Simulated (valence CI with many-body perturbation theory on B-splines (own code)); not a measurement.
The numbers below are computed, except where a source is named.
## Energy levels of Np¹¹⁺

Level of theory: valence CI with perturbative core correlation (CI+MBPT): four valence electrons over a frozen Dirac-Fock core [Xe] 4f14 5d10, radial functions for each j: 8 s, 8 p, 9 d, 9 f, 6 g, 3 h, 2 i, with the one-electron correlation potential Σ1, the two-electron term Σ2, the three-electron term Σ3, Breit, model QED; selected CI, second order for the rest, scaled by the run's own slope (own B-spline code, finite nucleus).

No measured levels were compared; by estimate levels hold to about 250 cm⁻¹ or 0.2 % of their energy and the worst to 1 %, as in measured heavy ions of charge 2 to 7; those with d or f electrons hold less well. Core correlation moves these levels by up to 22000 cm⁻¹, and in measured spectra 5 to 20 % of such shifts remained as error; rates that hang on mixing are uncertain with them.

Levels 1 to 45 of 84, with energies above the lowest level, (6s^2 6p1/2^2) J=0. "Leading %" is the weight of the configuration and term that name the level; weights of strongly mixed levels are sums over their largest components and can fall short, so below about 35 % the name and the second component can differ from the true leading terms, or belong to a minority configuration. In the jj column 3d3/2^4 stands for four electrons in 3d with j = 3/2.

```csv
No.,Configuration,Term,J,E (cm⁻¹),Leading %,Second component,Leading jj
1,6s2 6p2,3P,0,0,72,27 % 6s2 6p2 1S,6s^2 6p1/2^2 (98 %)
2,6s2 6p2,3P,1,113610,99,,6s^2 6p1/2 6p3/2 (99 %)
3,6s2 6p2,1D,2,117170,47,26 % 6s2 6p2 3P,6s^2 6p1/2 6p3/2 (74 %)
4,5f 6s2 6p,3G,3,122350,70,21 % 5f 6s2 6p 1F,5f5/2 6s^2 6p1/2 (99 %)
5,5f 6s2 6p,3F,2,135620,42,17 % 5f 6s2 6p 1D,5f5/2 6s^2 6p1/2 (73 %)
6,5f 6s2 6p,3D,3,136730,48,33 % 5f 6s2 6p 3F,5f7/2 6s^2 6p1/2 (98 %)
7,5f 6s2 6p,3G,4,139420,44,28 % 5f 6s2 6p 3F,5f7/2 6s^2 6p1/2 (98 %)
8,6s2 6p2,3P,2,240000,55,30 % 6s2 6p2 1D,6s^2 6p3/2^2 (84 %)
9,5f 6s2 6p,3F,3,242800,39,32 % 5f 6s2 6p 1F,5f5/2 6s^2 6p3/2 (95 %)
10,5f 6s2 6p,3G,4,249220,50,37 % 5f 6s2 6p 3F,5f5/2 6s^2 6p3/2 (66 %)
11,5f 6s2 6p,3D,2,251080,49,34 % 5f 6s2 6p 3F,5f5/2 6s^2 6p3/2 (87 %)
12,5f 6s2 6p,3D,1,255900,98,,5f5/2 6s^2 6p3/2 (98 %)
13,5f 6s2 6p,3D,3,257330,48,29 % 5f 6s2 6p 1F,5f7/2 6s^2 6p3/2 (94 %)
14,5f2 6s2,3H,4,257750,32,26 % 5f 6s2 6p 1G,5f5/2^2 6s^2 (49 %)
15,5f 6s2 6p,3G,5,257770,98,,5f7/2 6s^2 6p3/2 (98 %)
16,6s2 6p2,1S,0,258890,65,26 % 6s2 6p2 3P,6s^2 6p3/2^2 (91 %)
17,5f2 6s2,3H,4,262010,60,25 % 5f 6s2 6p 1G,5f5/2^2 6s^2 (42 %)
18,5f2 6s2,3F,2,266650,64,19 % 5f2 6s2 1D,5f5/2^2 6s^2 (78 %)
19,5f2 6s2,3H,5,268570,99,,5f5/2 5f7/2 6s^2 (99 %)
20,5f 6s2 6p,1D,2,271510,37,26 % 5f2 6s2 3F,5f7/2 6s^2 6p3/2 (62 %)
21,5f2 6s2,3F,3,274170,96,,5f5/2 5f7/2 6s^2 (96 %)
22,5f2 6s2,3F,4,275560,61,27 % 5f2 6s2 1G,5f5/2 5f7/2 6s^2 (81 %)
23,5f2 6s2,3H,6,276130,94,5 % 5f2 6s2 1I,5f7/2^2 6s^2 (66 %)
24,5f2 6s2,1G,4,286710,49,36 % 5f2 6s2 3F,5f7/2^2 6s^2 (84 %)
25,5f2 6s2,3P,0,287150,93,5 % 5f2 6s2 1S,5f5/2^2 6s^2 (77 %)
26,5f2 6s2,3P,2,288940,52,30 % 5f2 6s2 1D,5f5/2 5f7/2 6s^2 (72 %)
27,5f2 6s2,3P,1,290990,98,,5f5/2 5f7/2 6s^2 (98 %)
28,5f2 6s2,1I,6,291700,94,5 % 5f2 6s2 3H,5f5/2 5f7/2 6s^2 (66 %)
29,6s 6p3,3P°,2,292890,40,36 % 6s 6p3 5S°,6s 6p1/2^2 6p3/2 (92 %)
30,5f 6s 6p2,5G°,2,299840,44,33 % 5f 6s 6p2 3F°,5f5/2 6s 6p1/2^2 (93 %)
31,5f2 6s2,3P,2,300090,45,42 % 5f2 6s2 1D,5f7/2^2 6s^2 (85 %)
32,5f 6s 6p2,3F°,3,303490,26,25 % 5f 6s 6p2 5G°,5f5/2 6s 6p1/2^2 (82 %)
33,5f 6s 6p2,3F°,4,314680,29,25 % 5f 6s 6p2 5D°,5f7/2 6s 6p1/2^2 (93 %)
34,6s 6p3,3D°,1,318530,40,21 % 6s 6p3 1P°,6s 6p1/2^2 6p3/2 (90 %)
35,5f 6s 6p2,3G°,3,325410,34,22 % 5f 6s 6p2 1F°,5f7/2 6s 6p1/2^2 (82 %)
36,5f2 6s2,1S,0,330590,86,5 % 5f2 6s2 3P,5f7/2^2 6s^2 (73 %)
37,6s2 6p 6d,3F°,2,381470,67,19 % 6s2 6p 6d 1D°,6s^2 6p1/2 6d3/2 (90 %)
38,6s 6p3,5S°,2,391510,34,32 % 6s 6p3 3D°,6s 6p1/2 6p3/2^2 (67 %)
39,5f 6s 6p2,5G°,3,394750,38,15 % 5f 6s 6p2 3D°,5f5/2 6s 6p1/2 6p3/2 (84 %)
40,5f 6s 6p2,5F°,2,400230,26,22 % 5f 6s 6p2 5G°,5f5/2 6s 6p1/2 6p3/2 (79 %)
41,5f 6s 6p2,5G°,4,400290,55,10 % 5f 6s 6p2 3G°,5f5/2 6s 6p1/2 6p3/2 (72 %)
42,6s2 6p 6d,3D°,1,402110,34,20 % 5f 6s 6p2 5F°,6s^2 6p1/2 6d3/2 (57 %)
43,5f 6s 6p2,5F°,1,404210,52,14 % 6s2 6p 6d 3D°,5f5/2 6s 6p1/2 6p3/2 (68 %)
44,6s 6p3,3D°,3,404320,31,20 % 6s2 6p 6d 3F°,6s^2 6p1/2 6d5/2 (40 %)
45,5f2 6s 6p,5I°,4,409030,30,19 % 5f 6s 6p2 5D°,5f5/2^2 6s 6p1/2 (51 %)
```

Where two levels of one J and parity lie close, their mixing, g and order are uncertain.

The ionisation energy to 6s2 6p 2P°_1/2 of the next ion comes out as 180 eV (NIST: 179 ± 2.5 eV (theoretical)). All 84 levels together are meant to be complete up to 443280 cm⁻¹.

Timing: the run behind this needed 8.6 min of wall time on one thread of Intel Xeon at 2.3 GHz. The host was shared with other jobs.
